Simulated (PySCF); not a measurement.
Work out the structure from these simulated measurements.

Elements present: C, F, H, N and Si. Monoisotopic mass: 141.0410 u.

| Quantity | Value |
| --- | --- |
| Dipole | 3.41 D [PBE0/pcSseg-1] |
| NMR, other nuclei | isotropic shieldings of nuclei other than C and H, by class: 109 (1 N), 344 (1 F), 381 (1 Si) ppm [GIAO PBE0/pcSseg-1] |
| Rotational structure | rotational constants A, B, C: 3.084, 0.745, 0.619 GHz [GFN2-xTB] |
| 13C NMR | chemical shifts (computed TMS as zero) by class: 165.4 (1 C), 147.6 (1 C), 139.8 (1 C), 125.0 (1 C), 110.0 (1 C), 107.3 (1 C) ppm [GIAO PBE0/pcSseg-1] |
| 1H NMR | chemical shifts (computed TMS as zero) by class: 6.76 (1 H), 6.64 (1 H), 6.47 (1 H), 6.46 (1 H), 6.45 (1 H), 6.35 (1 H), 5.38 (2 H) ppm [GIAO PBE0/pcSseg-1] |

Gas-phase values; electronic properties from PySCF, density fitting. Levels stand in brackets. Isolated species at its GFN2-xTB geometry (one conformer only). NMR values are class means; diastereotopic atoms form classes of their own.

Problem. Which formula fits the mass and the elements?

Solution. C6H8FNSi (calculated 141.0410). No other formula that holds each of these elements comes within 0.0003 u with a fitting electron parity and a possible valence count.

Problem. Propose a structure and show how it fits.

Solution. Numbering: `[CH2:1]=[CH:2][SiH2:3][n:4]1[cH:5][cH:6][c:7]([F:8])[cH:9]1`. Its formula, C6H8FNSi, gives 4 degrees of unsaturation: 1 ring and 3 π bonds in the structure found (Kekulé form). 6 carbons fall into 6 classes; from least to most shielded: aromatic C–F carbon [C7] (165.4 ppm), terminal =CH2 carbon [C1] (147.6 ppm), alkene CH carbon [C2] (139.8 ppm), aromatic CH next to a ring nitrogen [C5] (125.0 ppm), aromatic CH next to a ring nitrogen [C9] (110.0 ppm), aromatic CH carbon [C6] (107.3 ppm). Hydrogen classes from least to most shielded: 1 H on a terminal =CH2 carbon, C1 (6.76 ppm), 1 H on an alkene CH carbon, C2 (6.64 ppm), 1 H on a terminal =CH2 carbon, C1 (6.47 ppm), 1 H on an aromatic CH next to a ring nitrogen, C5 (6.46 ppm), 1 H on an aromatic CH next to a ring nitrogen, C9 (6.45 ppm), 1 H on an aromatic CH carbon, C6 (6.35 ppm), 2 H on an SiH2 silicon, Si3 (5.38 ppm). The other shieldings belong to: 109 ppm, pyrrole-type nitrogen [N4]; 344 ppm, aryl fluorine [F8]; 381 ppm, SiH2 silicon [Si3]. The optimised geometry has point group C1 and is an asymmetric top. Structure: `C=C[SiH2]N1C=CC(F)=C1`. Computed isomers that give other values at the same levels: `N#C[C@H]1CC[SiH2]/C1=C/F` (13C chemical shifts (computed TMS as zero) by class: 163.9 (1 C), 125.0 (1 C), 117.2 (1 C), 35.0 (1 C), 31.2 (1 C), 8.9 (1 C) ppm). The assignments are read from this structure; whether some other isomer fits the data as well wasn't checked.

Conformer computed: `[CH2:1]=[CH:2][SiH2:3][n:4]1[cH:5][cH:6][c:7]([F:8])[cH:9]1`: C1–C2–Si3–N4 -143°, C2–Si3–N4–C5 -146°.

Of two timed runs behind this (PBE0/pcSseg-1 NMR shielding; inputs of 17 atoms), the shorter took 48 s of wall time and the longer 53 s, on one thread of Arm Neoverse N1 (where recorded). Some hosts were shared with other jobs.
